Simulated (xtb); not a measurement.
xtb input (GFN1-xTB):

```bash
xtb mol.xyz --gfn 1 --opt tight --chrg 0 --uhf 0
```
mol.xyz:
```
4

Ge     0.00169602    -0.21390905     0.00025442
O      0.01459083    -1.84025593     0.00218880
O      0.80149569     1.35440922     0.01824736
O     -0.82287059     1.34148290    -0.02145385
```

Output:

```
           -------------------------------------------------
          |                Calculation Setup                |
           -------------------------------------------------

           -------------------------------------------------
          |                 G F N 1 - x T B                 |
           -------------------------------------------------

        Reference                      10.1021/acs.jctc.7b00118
      * Hamiltonian:
        H0-scaling (s, p, d)           1.850000    2.250000    2.000000
        zeta-weighting                 0.000000
      * Dispersion:
        s8                             2.400000
        a1                             0.630000
        a2                             5.000000
        s9                             0.000000
      * Repulsion:
        kExp                           1.500000
        rExp                           1.000000
      * Coulomb:
        alpha                          2.000000
        third order                    atomic
        anisotropic                    false
      * Halogen bond correction:
        rad-scale                      1.300000
        damping                        0.440000

          ...................................................
          :                      SETUP                      :
          :.................................................:
          :  # basis functions                  22          :
          :  # atomic orbitals                  21          :
          :  # shells                            9          :
          :  # electrons                        22          :
          :  # halogen bonds                     0          :
          :  max. iterations                   250          :
          :  Hamiltonian                  GFN1-xTB          :
          :  restarted?                      false          :
          :  GBSA solvation                  false          :
          :  PC potential                    false          :
          :  electronic temp.          300.0000000     K    :
          :  accuracy                    1.0000000          :
          :  -> integral cutoff          0.2500000E+02      :
          :  -> integral neglect         0.1000000E-07      :
          :  -> SCF convergence          0.1000000E-05 Eh   :
          :  -> wf. convergence          0.2000000E-04 e    :
          :  Broyden damping             0.4000000          :
          :  net charge                          0          :
          :  unpaired electrons                  0          :
          ...................................................

 iter      E             dE          RMSdq      gap      omega  full diag
   1    -15.5226073 -0.155226E+02  0.679E+00    5.05       0.0  T
   2    -15.3591688  0.163438E+00  0.580E+00    5.01       1.0  T
   3    -15.3516415  0.752735E-02  0.460E+00    4.69       1.0  T
   4    -15.5870232 -0.235382E+00  0.590E-01    5.02       1.0  T
   5    -15.5889862 -0.196295E-02  0.207E-01    5.02       1.0  T
   6    -15.5892253 -0.239135E-03  0.102E-01    5.02       1.0  T
   7    -15.5892184  0.694181E-05  0.583E-02    5.02       1.0  T
[...]
 molecular gradient             ...        0 min,  0.001 sec ( 53.715%)
 printout                       ...        0 min,  0.000 sec (  2.381%)

         :::::::::::::::::::::::::::::::::::::::::::::::::::::
         ::                     SUMMARY                     ::
         :::::::::::::::::::::::::::::::::::::::::::::::::::::
         :: total energy             -15.567580705505 Eh    ::
         :: gradient norm              0.000025096027 Eh/a0 ::
         :: HOMO-LUMO gap              5.854113479536 eV    ::
         ::.................................................::
         :: SCC energy               -15.610131240148 Eh    ::
         :: -> electrostatic           0.084034286322 Eh    ::
         :: repulsion energy           0.043318731326 Eh    ::
         :: dispersion energy         -0.000768196683 Eh    ::
         :: halogen bond corr.         0.000000000000 Eh    ::
         :: add. restraining           0.000000000000 Eh    ::
         :: total charge              -0.000000000000 e     ::
         :::::::::::::::::::::::::::::::::::::::::::::::::::::

           -------------------------------------------------
          |                Property Printout                |
           -------------------------------------------------

    * Orbital Energies and Occupations

         #    Occupation            Energy/Eh            Energy/eV
      -------------------------------------------------------------
         1        2.0000           -0.8609736             -23.4283
         2        2.0000           -0.7920068             -21.5516
         3        2.0000           -0.7785744             -21.1861
         4        2.0000           -0.7060871             -19.2136
         5        2.0000           -0.6556834             -17.8421
         6        2.0000           -0.6403409             -17.4246
         7        2.0000           -0.5949021             -16.1881
         8        2.0000           -0.5811217             -15.8131
         9        2.0000           -0.5709708             -15.5369
        10        2.0000           -0.5292740             -14.4023
        11        2.0000           -0.5201088             -14.1529 (HOMO)
        12                         -0.3049740              -8.2988 (LUMO)
        13                         -0.2974088              -8.0929
        14                         -0.2783841              -7.5752
        15                         -0.2752419              -7.4897
        16                         -0.2721615              -7.4059
        17                         -0.2005528              -5.4573
        18                         -0.1943528              -5.2886
        19                         -0.1145283              -3.1165
        20                         -0.0895544              -2.4369
        21                          0.6257062              17.0263
      -------------------------------------------------------------
                  HL-Gap            0.2151347 Eh            5.8541 eV
             Fermi-level           -0.4125414 Eh          -11.2258 eV

  Mulliken/CM5 charges         n(s)   n(p)   n(d)
     1Ge    0.85166  0.96582   1.117  1.272  0.760
     2O    -0.38757 -0.43231   1.725  4.663  0.000
     3O    -0.23205 -0.26675   1.745  4.487  0.000
     4O    -0.23205 -0.26675   1.745  4.487  0.000

Wiberg/Mayer (AO) data.
largest (>0.10) Wiberg bond orders for each atom

 ---------------------------------------------------------------------------
     #   Z sym  total        # sym  WBO       # sym  WBO       # sym  WBO
 ---------------------------------------------------------------------------
     1  32 Ge   4.264 --     2 O    2.027     4 O    1.118     3 O    1.118
     2   8 O    2.253 --     1 Ge   2.027     4 O    0.113     3 O    0.113
Note: The following floating-point exceptions are signalling: IEEE_DENORMAL
normal termination of xtb
     3   8 O    2.194 --     1 Ge   1.118     4 O    0.964     2 O    0.113
     4   8 O    2.194 --     1 Ge   1.118     3 O    0.964     2 O    0.113
 ---------------------------------------------------------------------------

Topologies differ in total number of bonds
Writing topology from bond orders to xtbtopo.mol

 dipole moment from electron density (au)
     X       Y       Z
  -0.0016   0.2068  -0.0002  total (Debye):    0.526

           -------------------------------------------------
          |                Geometry Summary                 |
           -------------------------------------------------

      molecular mass/u    :      120.6257649
   center of mass at/Å    :        0.0000716      -0.0090236       0.0000106
  moments of inertia/u·Å² :        0.1843548E+02   0.1103158E+03   0.1287513E+03
rotational constants/cm⁻¹ :        0.9144125E+00   0.1528124E+00   0.1309317E+00

 * 3 selected distances

     #   Z          #   Z                                           value/Å
     1  32 Ge       2   8 O                                       1.5966117 (min)
     1  32 Ge       3   8 O                                       1.6992080 (max)
     1  32 Ge       4   8 O                                       1.6992080

 * 1 distinct bonds (by element types)

   Z      Z             #   av. dist./Å        max./Å        min./Å
   8 O   32 Ge          3     1.6650092     1.6992080     1.5966117

optimized geometry written to: xtbopt.xyz

           -------------------------------------------------
          | TOTAL ENERGY              -15.567580705505 Eh   |
          | GRADIENT NORM               0.000025096027 Eh/α |
          | HOMO-LUMO GAP               5.854113479536 eV   |
           -------------------------------------------------

------------------------------------------------------------------------
------------------------------------------------------------------------
 total:
 SCF:
 ANC optimizer:
```
